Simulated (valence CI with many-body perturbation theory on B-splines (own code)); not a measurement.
## Level structure of Db100+

Calculated by configuration interaction combined with many-body perturbation theory (CI+MBPT): three valence electrons over a frozen Dirac-Fock core [He], radial functions for each j: 11 s, 11 p, 10 d, 8 f, 5 g, 2 h, with the one-electron correlation potential Σ1, the two-electron term Σ2, the three-electron term Σ3, Breit, model QED; selected CI, second order for the rest, scaled by the run's own slope (own B-spline code, finite nucleus).

The last digits are not significant, and no measured levels were compared; by estimate large intervals hold to a few tenths of a per cent, small ones and those within an open d or f shell to about a per cent.

Levels 1 to 45 of 195, with energies above the lowest level, (2s^2 2p1/2) J=1/2. "Leading %" is the weight of the configuration and term that name the level; weights of strongly mixed levels are sums over their largest components and can fall short, so below about 35 % the name and the second component can differ from the true leading terms, or belong to a minority configuration. In the jj column 3d3/2^4 stands for four electrons in 3d with j = 3/2.

```csv
No.,Configuration,Term,J,E (× 10³ cm⁻¹),Leading %,Leading jj,g
1,2s2 2p,2P°,1/2,0.00,100,2s^2 2p1/2 (100 %),0.547
2,2s 2p2,4P,1/2,4059.6,46,2s 2p1/2^2 (100 %),1.907
3,2s2 2p,2P°,3/2,64715,99,2s^2 2p3/2 (99 %),1.257
4,2s 2p2,4P,3/2,67495,89,2s 2p1/2 2p3/2 (100 %),1.569
5,2s 2p2,2D,5/2,67811,66,2s 2p1/2 2p3/2 (100 %),1.244
6,2s 2p2,2D,3/2,68893,60,2s 2p1/2 2p3/2 (100 %),0.935
7,2s 2p2,2P,1/2,68926,67,2s 2p1/2 2p3/2 (100 %),1.275
8,2p3,2P°,3/2,72991,50,2p1/2^2 2p3/2 (99 %),1.261
9,2s 2p2,4P,5/2,132410,66,2s 2p3/2^2 (100 %),1.379
10,2s 2p2,2S,1/2,133900,67,2s 2p3/2^2 (100 %),1.876
11,2s 2p2,2P,3/2,133920,57,2s 2p3/2^2 (100 %),1.131
12,2p3,4S°,3/2,136980,56,2p1/2 2p3/2^2 (100 %),1.399
13,2p3,2D°,5/2,137090,100,2p1/2 2p3/2^2 (100 %),1.115
14,2p3,2P°,1/2,137940,100,2p1/2 2p3/2^2 (100 %),0.547
15,2p3,2P°,3/2,202430,50,2p3/2^3 (100 %),1.254
16,2s2 3s,2S,1/2,207150,98,2s^2 3s (98 %),1.953
17,2s2 3p,2P°,1/2,208380,96,2s^2 3p1/2 (96 %),0.625
18,2s 2p 3s,4P°,1/2,209770,87,2s 2p1/2 3s (99 %),2.341
19,2s 2p 3s,4P°,3/2,210030,56,2s 2p1/2 3s (100 %),1.466
20,2s 2p 3s,2P°,1/2,210570,96,2s 2p1/2 3s (99 %),0.581
21,2s 2p 3p,4D,1/2,210780,72,2s 2p1/2 3p1/2 (100 %),0.204
22,2s 2p 3p,4D,3/2,211020,38,2s 2p1/2 3p1/2 (100 %),1.020
23,2s 2p 3p,4P,1/2,211850,44,2s 2p1/2 3p1/2 (99 %),1.837
24,2p2 3s,4P,1/2,214460,44,2p1/2^2 3s (98 %),1.956
25,2p2 3p,2P°,1/2,215360,48,2p1/2^2 3p1/2 (98 %),0.616
26,2s2 3p,2P°,3/2,227510,99,2s^2 3p3/2 (99 %),1.300
27,2s2 3d,2D,3/2,228190,98,2s^2 3d3/2 (98 %),0.766
28,2s 2p 3p,4P,3/2,230120,32,2s 2p1/2 3p3/2 (100 %),1.377
29,2s 2p 3p,2D,5/2,230400,43,2s 2p1/2 3p3/2 (100 %),1.268
30,2s 2p 3p,2D,3/2,230490,42,2s 2p1/2 3p3/2 (100 %),1.200
31,2s 2p 3p,2P,1/2,230530,45,2s 2p1/2 3p3/2 (100 %),1.351
32,2s 2p 3d,4F°,3/2,230690,65,2s 2p1/2 3d3/2 (100 %),0.584
33,2s 2p 3d,2F°,5/2,230970,39,2s 2p1/2 3d3/2 (100 %),0.951
34,2s 2p 3d,2P°,3/2,231140,30,2s 2p1/2 3d3/2 (100 %),1.073
35,2s 2p 3d,4D°,1/2,231190,51,2s 2p1/2 3d3/2 (100 %),0.460
36,2s2 3d,2D,5/2,232430,98,2s^2 3d5/2 (98 %),1.169
37,2p2 3p,2P°,3/2,234630,35,2p1/2^2 3p3/2 (95 %),1.292
38,2s 2p 3d,4P°,5/2,234970,32,2s 2p1/2 3d5/2 (100 %),1.279
39,2p2 3d,2D,3/2,235180,44,2p1/2^2 3d3/2 (98 %),0.765
40,2s 2p 3d,2F°,7/2,235250,43,2s 2p1/2 3d5/2 (100 %),1.184
41,2s 2p 3d,2F°,5/2,235380,43,2s 2p1/2 3d5/2 (100 %),1.061
42,2s 2p 3d,2P°,3/2,235460,38,2s 2p1/2 3d5/2 (96 %),1.151
43,2p2 3d,2D,5/2,239480,38,2p1/2^2 3d5/2 (99 %),1.169
44,2s 2p 3s,4P°,5/2,274750,100,2s 2p3/2 3s (100 %),1.522
45,2s 2p 3s,2P°,3/2,275150,73,2s 2p3/2 3s (100 %),1.345
```

The ionisation energy to 2s2 1S_0 of the next ion comes out as 44514 eV (NIST: 44500 ± 500 eV (theoretical)). All 195 levels together are meant to be complete up to 323560 × 10³ cm⁻¹.

The run behind this needed 70 s of wall time on one thread of AMD EPYC 7R43 (Zen 3). The host was shared with other jobs, which can slow a run.
